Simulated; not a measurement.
Compare A (`CO[SiH2]OC`) with its isomer B (`OCCO[SiH3]`).

Program: an electronic-structure code. Geometries: PBE0-D4/def2-TZVP. ΔE: electronic, gas phase. CCSD(T)/CBS adds triple-zeta CCSD(T) − MP2 to the extrapolated MP2 energy (def2 sets, frozen cores). DFT in def2-TZVPP. B3LYP here is the variant with VWN-RPA as its local correlation; programs differ in this. Each species was taken in one conformer, which may not be the lowest.

Which isomer does CCSD(T)/CBS put lower? Give the gap. (An estimate is asked.)

The program gave: A, by 29.7 kcal/mol.

Give E(B) − E(A) in kcal/mol with r2SCAN-D4, HF/def2-TZVPP, PBE0-D4, ωB97M-V, B3LYP, B2PLYP, CCSD/def2-TZVPP. (Best estimate.)

The program gave: r2SCAN-D4 29.9, HF/def2-TZVPP 32.1, PBE0-D4 28.3, ωB97M-V 29.7, B3LYP 30.6, B2PLYP 30.7, CCSD/def2-TZVPP 29.7. None reverses the order clearly.

Largest T1 diagnostic: 0.011.

In def2-TZVPP, CCSD(T) changes the Hartree–Fock value by −2.7 kcal/mol (the triples alone add −0.3 kcal/mol) and MP2 changes it by −1.8 kcal/mol.

Wall times of runs on species here (13 atoms): PBE0-D4/def2-TZVPP single point (2 runs), 3.3 to 3.4 s each; CCSD(T)/def2-TZVPP single point (2 runs), 2.5 to 4.6 min each. They ran on 4 threads of Arm Neoverse V1 or Intel Xeon Platinum 8259CL. The hosts were shared with other jobs. The program was a development build.
